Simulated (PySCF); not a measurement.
**Identify the compound**

An unknown has the formula C$_{6}$H$_{12}$SSi$_{2}$. Its calculated NMR data are:

¹H NMR (400 MHz, computed): δ 5.00 (m, 1H), 4.99 (m, 1H), 4.85 (s, 2H), 4.50 (s, 3H), 2.95 (s, 2H), 2.00 (s, 3H).

¹³C{¹H} NMR (computed): δ 151.7 (C), 120.9 (CH2), 120.5 (C), 82.4 (C), 32.8 (CH2), 24.0 (CH3).

- coordinates at the PBE0-D3(BJ)/def2-SVP level
- shieldings: GIAO B3LYP/pcSseg-1
- run in PySCF 2.14
- one averaged value for each set of equivalent atoms, a single conformation, no solvent, non-relativistic Hamiltonian

References, each an isolated molecule treated in the same way: ¹H (σref 31.38), ¹³C (σref 179.24) against TMS.

Q: Which candidate is it?
A. C=C(C)CC#C[SiH2]S[SiH3]
B. C#C[Si@@H](S[SiH3])C1CCC1
C. C=C(C)[Si@@H](C#C[SiH3])SC

A: A. 

1. Rings plus π bonds: 3.
2. 6 carbon signals for 6 carbons: no two carbons are equivalent.
3. Carbon types of the structure: 3 × C, 2 × CH2, 1 × CH3, leaving 5 H on heteroatoms.
4. δC 151.7: fully substituted alkene carbon; an sp2 carbon of a C=C bond.
5. δC 120.9: terminal =CH2 carbon; an sp2 carbon of a C=C bond.
6. δC 120.5, 82.4: alkyne carbon.
7. δH 5.00, 4.99: hydrogen on a terminal =CH2 carbon; olefinic region.
8. δH 2.95: hydrogen on an allylic sp3 CH2; allylic position.

The others: C#C[Si@@H](S[SiH3])C1CCC1 would give 10 signals for carbon-bound and other non-exchanging H, not 6; C=C(C)[Si@@H](C#C[SiH3])SC has carbons computed at 148.5, 139.8, 117.0, 112.2, 23.6, 13.0, with a different DEPT pattern.

Shifts are as computed. Against solution values, carbons near 30 ppm lie about +2 ppm off and those near 130 ppm about +6 ppm. Of 1313 compounds with measured shifts, 239 miss one by over three times the rms of a fit or turn the order of signals round; such compounds aren't used in these exercises. No couplings were computed; multiplicities are counted from neighbouring protons, with m where these are inequivalent, close in shift, in a saturated or five-membered ring or joined by F or P, and br s for small geminal =CH2 splittings.

Cost: 3 timed runs behind this (B3LYP/pcSseg-1 NMR shielding; inputs of 21 atoms) took 47 to 88 s of wall time each, on one thread of Arm Neoverse N1 or Arm Neoverse V2. The hosts were shared with other jobs.
